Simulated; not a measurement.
Species: the oxygen ion O4+. Configuration: [He] 2s2.

All-electron calculation, non-relativistic Kohn-Sham, PBE, spin-polarised, spherical densities, point nucleus. Program: a radial shooting solver on a logarithmic mesh with Libxc functionals.

Energy parts (eV):
total: -1858.557
kinetic: 1856.058
electron-nucleus: -4009.986
Hartree: 458.404
exchange-correlation: -163.033

Orbitals (lengths in bohr, moments of r in powers of bohr; r(90%) holds 90 % of the orbital's charge):
| orbital | occ. | eigenvalue (eV) | r(90%) | <r^4> |
|---|---|---|---|---|
| 1s | 2 | -620.0143 | 0.356 | 0.007388 |
| 2s | 2 | -102.6350 | 1.43 | 1.771 |

The highest occupied level is 2s at -102.64 eV. Summed over all electrons, <r^2> = 2.144 bohr^2, which gives a Langevin (diamagnetic) susceptibility term of -1.7 x 10^-6 cm^3/mol. Virial ratio -V/T = 2.00135. The electron density at the nucleus is 322.8 e/bohr^3.

Run time: the run behind this took 0.07 s on one thread (processor not recorded).
